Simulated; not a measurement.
Coulomb parameter of the 5f shell of the californium ion Cf3+ in the model configuration [Rn] 5f8 7s1, as a second difference U = [E(n + 1) + E(n - 1) - 2 E(n)] / (1)^2 with all orbitals relaxed. "Bare": the charge of the atom changes with n. "Screened": the 7s shell takes up the change at fixed total charge, which measures U(5f,5f) + U(7s,7s) - 2 U(5f,7s). All-electron calculation, scalar-relativistic Kohn-Sham, PBEsol, spin-unpolarised, spherical densities, finite nucleus; Fermi nuclear charge, rms radius 5.84 fm (estimated from 0.836 A^(1/3) + 0.57 fm). Program: a radial shooting solver on a logarithmic mesh with Libxc functionals.

case,configuration,E - E(n) (eV)
start,[Rn] 5f8 7s1,0.000
bare +1,[Rn] 5f9 7s1,-31.769
bare -1,[Rn] 5f7 7s1,47.718
screened +1,[Rn] 5f9,-11.383
screened -1,[Rn] 5f7 7s2,16.044

U(bare) = 15.949 eV, U(screened by 7s) = 4.662 eV, against the Slater integral F0(5f,5f) = 22.766 eV with frozen orbitals.

Cost: 5 timed runs behind this took 0.23 to 0.24 s of wall time each (median 0.24 s), on one thread (processor not recorded).
